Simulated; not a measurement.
The numbers below are computed, except where a source is named.
Yb2+, configuration [Xe] 4f14. Level of theory: non-relativistic Kohn-Sham, LDA (Slater exchange, VWN5 correlation), spin-polarised, spherical densities, point nucleus; relativity is left out, which matters for an element this heavy (a radial shooting solver on a logarithmic mesh with Libxc functionals).

Radial electron density D(r) = 4 pi r^2 rho(r):

| r (bohr) | D(r) (e/bohr) |
|---|---|
| 0.002723 | 15.57 |
| 0.003145 | 19.58 |
| 0.003661 | 24.69 |
| 0.004228 | 30.42 |
| 0.004922 | 37.43 |
| 0.005684 | 44.91 |
| 0.006617 | 53.48 |
| 0.007642 | 61.91 |
| 0.008897 | 70.63 |
| 0.01027 | 78.10 |
| 0.01196 | 84.39 |
| 0.01381 | 88.21 |
| 0.01608 | 89.56 |
| 0.01857 | 88.40 |
| 0.02162 | 85.42 |
| 0.02497 | 82.44 |
| 0.02907 | 81.21 |
| 0.03357 | 83.69 |
| 0.03908 | 91.08 |
| 0.04514 | 101.7 |
| 0.05255 | 113.5 |
| 0.06068 | 121.3 |
| 0.07065 | 122.3 |
| 0.08159 | 115.9 |
| 0.09498 | 105.6 |
| 0.1097 | 98.55 |
| 0.1277 | 99.03 |
| 0.1475 | 105.7 |
| 0.1717 | 111.1 |
| 0.1983 | 106.4 |
| 0.2308 | 89.35 |
| 0.2666 | 69.43 |
| 0.3103 | 56.45 |
| 0.3584 | 56.38 |
| 0.4172 | 62.97 |
| 0.4819 | 65.34 |
| 0.561 | 58.16 |
| 0.6479 | 44.94 |
| 0.7542 | 30.85 |
| 0.871 | 21.46 |
| 1.014 | 15.91 |
| 1.171 | 12.87 |
| 1.363 | 10.10 |
| 1.574 | 7.342 |
| 1.833 | 4.572 |
| 2.117 | 2.513 |
| 2.464 | 1.121 |
| 2.846 | 0.4350 |
| 3.313 | 0.1296 |
| 3.826 | 0.03315 |
| 4.455 | 0.006177 |
| 5.144 | 0.0009988 |
| 5.989 | 0.0001150 |

D(r) has 4 maxima, at r = 0.0161, 0.0668, 0.174, 0.467 bohr, and minima at 0.0286, 0.117, 0.334 bohr, inside which lie 1.96, 11.40, 30.05 electrons.

Cost: the calculation behind this took 0.36 s on one thread (processor not recorded).
